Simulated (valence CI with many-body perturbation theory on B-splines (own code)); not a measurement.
# Mt⁷⁶⁺: electric-dipole lines

Method: relativistic CI+MBPT: five valence electrons over a frozen Dirac-Fock core [Ar] 3d10, radial functions for each j: 9 s, 9 p, 8 d, 6 f, 3 g, 1 h, with the one-electron correlation potential Σ1, the two-electron term Σ2, the three-electron term Σ3, Breit, model QED; selected CI, second order for the rest (own B-spline code, finite nucleus).

No measured spectrum was set against this ion. As an estimate, large intervals hold to a few tenths of a per cent, small ones and those within an open d or f shell to about a per cent. Among the levels kept, up to 600 cm⁻¹ of a level comes from second order outside the variational space, and about a tenth of that is noise between levels of different J, which matters for small intervals.

Lines 201 to 239 of 239 in falling wavelength, among levels below 1589.6 eV, chosen from the strongest by gf and those to the six lowest levels. Wavelengths and rates use the calculated energies. Electric multipoles are in the length gauge, E1 and E2 with the static RPA response of the core. Weak lines are less certain than strong ones. Lines between different terms over intervals too small for the method are left out, as are lines whose strength nearly cancels. Where a level lies close to another of its J and parity, the split of strength between their lines is uncertain. The highest levels of a list are the least certain.

Levels are named by their leading jj configuration (3d3/2^4 stands for four electrons in 3d with j = 3/2), which in mixed levels can hold well under half, so a name can repeat and another be missing. Letters in brackets count levels of one name in rising energy.

```
λ vac (Å)                               Upper                       Lower   A (s⁻¹)  S (a.u.) with core polarisation  S without
    11.45  (4s^2 4p1/2 4p3/2 4d3/2) J=1/2 [a]  (4s^2 4p1/2^2 4p3/2) J=3/2  1.82e+09                         2.70e-06   2.87e-06
    11.42  (4s^2 4p1/2 4d3/2 4d5/2) J=3/2 [a]  (4s^2 4p1/2^2 4d5/2) J=5/2  3.79e+11                         1.12e-03   1.17e-03
    11.40          (4s^2 4p1/2 4d3/2^2) J=5/2  (4s^2 4p1/2^2 4d3/2) J=3/2  1.37e+13                         6.00e-02   6.27e-02
    11.24  (4s^2 4p1/2 4p3/2 4f5/2) J=5/2 [a]  (4s^2 4p1/2^2 4d5/2) J=5/2  4.98e+11                         2.09e-03   2.19e-03
    11.24  (4s^2 4p1/2 4p3/2 4f5/2) J=7/2 [a]  (4s^2 4p1/2^2 4d5/2) J=5/2  8.28e+11                         4.64e-03   4.85e-03
    11.22  (4s^2 4p1/2 4p3/2 4f5/2) J=7/2 [b]  (4s^2 4p1/2^2 4d5/2) J=5/2  2.21e+13                         1.23e-01   1.29e-01
    11.21  (4s^2 4p1/2 4p3/2 4f5/2) J=3/2 [a]  (4s^2 4p1/2^2 4d5/2) J=5/2  3.57e+11                         9.93e-04   1.04e-03
    11.19  (4s^2 4p1/2 4p3/2 4f5/2) J=5/2 [b]  (4s^2 4p1/2^2 4d5/2) J=5/2  1.78e+13                         7.40e-02   7.74e-02
    11.11  (4s^2 4p1/2 4p3/2 4d3/2) J=5/2 [b]  (4s^2 4p1/2^2 4p3/2) J=3/2  3.41e+13                         1.38e-01   1.45e-01
    11.09  (4s^2 4p1/2 4p3/2 4f5/2) J=3/2 [b]  (4s^2 4p1/2^2 4d5/2) J=5/2  1.12e+13                         3.00e-02   3.14e-02
    11.07          (4s^2 4p1/2 4d3/2^2) J=1/2  (4s^2 4p1/2^2 4d3/2) J=3/2  3.31e+13                         4.43e-02   4.63e-02
    11.06  (4s^2 4p1/2 4p3/2 4d3/2) J=3/2 [b]  (4s^2 4p1/2^2 4p3/2) J=3/2  5.09e+13                         1.36e-01   1.42e-01
    11.05  (4s^2 4p1/2 4p3/2 4d3/2) J=1/2 [b]  (4s^2 4p1/2^2 4p3/2) J=3/2  3.98e+13                         5.30e-02   5.55e-02
    11.04  (4s^2 4p1/2 4d3/2 4d5/2) J=5/2 [b]  (4s^2 4p1/2^2 4d5/2) J=5/2  2.51e+13                         9.98e-02   1.04e-01
    11.02  (4s^2 4p1/2 4d3/2 4d5/2) J=3/2 [b]  (4s^2 4p1/2^2 4d5/2) J=5/2  3.24e+13                         8.57e-02   8.97e-02
    10.99          (4s^2 4p1/2 4d3/2^2) J=3/2  (4s^2 4p1/2^2 4d3/2) J=3/2  6.21e+13                         1.63e-01   1.70e-01
    10.94  (4s^2 4p1/2 4d3/2 4d5/2) J=7/2 [b]  (4s^2 4p1/2^2 4d5/2) J=5/2  1.75e+13                         9.04e-02   9.46e-02
    10.68  (4s 4p1/2^2 4p3/2 4d5/2) J=5/2 [a]  (4s^2 4p1/2^2 4d3/2) J=3/2  2.37e+06                         8.55e-09   8.39e-09
    10.59  (4s 4p1/2^2 4p3/2 4d5/2) J=3/2 [a]  (4s^2 4p1/2^2 4d3/2) J=3/2  6.03e+11                         1.41e-03   1.48e-03
    10.43      (4s 4p1/2^2 4p3/2 4d5/2) J=1/2  (4s^2 4p1/2^2 4d3/2) J=3/2  5.64e+10                         6.31e-05   6.55e-05
    10.40  (4s 4p1/2^2 4p3/2 4d5/2) J=3/2 [b]  (4s^2 4p1/2^2 4d3/2) J=3/2  4.15e+09                         9.21e-06   9.59e-06
    10.36  (4s 4p1/2^2 4p3/2 4d5/2) J=5/2 [b]  (4s^2 4p1/2^2 4d3/2) J=3/2  6.20e+09                         2.04e-05   2.14e-05
    9.984  (4s^2 4p1/2 4p3/2 4d5/2) J=3/2 [a]  (4s^2 4p1/2^2 4p3/2) J=3/2  3.72e+10                         7.31e-05   7.62e-05
    9.983  (4s^2 4p1/2 4d3/2 4d5/2) J=5/2 [a]  (4s^2 4p1/2^2 4d3/2) J=3/2  2.02e+09                         5.94e-06   6.23e-06
    9.957  (4s^2 4p1/2 4p3/2 4d5/2) J=5/2 [a]  (4s^2 4p1/2^2 4p3/2) J=3/2  4.58e+10                         1.34e-04   1.40e-04
    9.939  (4s^2 4p1/2 4d3/2 4d5/2) J=3/2 [a]  (4s^2 4p1/2^2 4d3/2) J=3/2  3.81e+10                         7.39e-05   7.73e-05
    9.917      (4s^2 4p1/2 4d3/2 4d5/2) J=1/2  (4s^2 4p1/2^2 4d3/2) J=3/2  1.48e+07                         1.42e-08   1.52e-08
    9.838  (4s^2 4p1/2 4p3/2 4d5/2) J=5/2 [b]  (4s^2 4p1/2^2 4p3/2) J=3/2  7.07e+09                         1.99e-05   2.10e-05
    9.798  (4s^2 4p1/2 4p3/2 4f5/2) J=5/2 [a]  (4s^2 4p1/2^2 4d3/2) J=3/2  6.36e+08                         1.77e-06   1.87e-06
    9.779  (4s^2 4p1/2 4p3/2 4f5/2) J=3/2 [a]  (4s^2 4p1/2^2 4d3/2) J=3/2  3.39e+09                         6.25e-06   6.54e-06
    9.777  (4s^2 4p1/2 4p3/2 4d5/2) J=3/2 [b]  (4s^2 4p1/2^2 4p3/2) J=3/2  8.80e+10                         1.62e-04   1.69e-04
    9.763  (4s^2 4p1/2 4p3/2 4f5/2) J=5/2 [b]  (4s^2 4p1/2^2 4d3/2) J=3/2  1.40e+10                         3.85e-05   4.03e-05
    9.763      (4s^2 4p1/2 4p3/2 4d5/2) J=1/2  (4s^2 4p1/2^2 4p3/2) J=3/2  1.21e+11                         1.11e-04   1.15e-04
    9.685  (4s^2 4p1/2 4p3/2 4f5/2) J=3/2 [b]  (4s^2 4p1/2^2 4d3/2) J=3/2  1.90e+09                         3.40e-06   3.61e-06
    9.644  (4s^2 4p1/2 4d3/2 4d5/2) J=5/2 [b]  (4s^2 4p1/2^2 4d3/2) J=3/2  3.38e+09                         8.98e-06   9.39e-06
    9.635      (4s^2 4p1/2 4p3/2 4f5/2) J=1/2  (4s^2 4p1/2^2 4d3/2) J=3/2  2.08e+10                         1.84e-05   1.93e-05
    9.635  (4s^2 4p1/2 4d3/2 4d5/2) J=3/2 [b]  (4s^2 4p1/2^2 4d3/2) J=3/2  1.16e+10                         2.05e-05   2.13e-05
    7.878          (4s 4p1/2^2 4d3/2^2) J=3/2  (4s^2 4p1/2^2 4p3/2) J=3/2  9.13e+07                         8.81e-08   9.74e-08
    7.830          (4s 4p1/2^2 4d3/2^2) J=5/2  (4s^2 4p1/2^2 4p3/2) J=3/2  1.76e+10                         2.50e-05   2.62e-05
```

Cost: the calculation behind this needed 6.3 min on one thread of Intel Xeon Platinum 8375C (Ice Lake). The host was shared, so the time is rough.
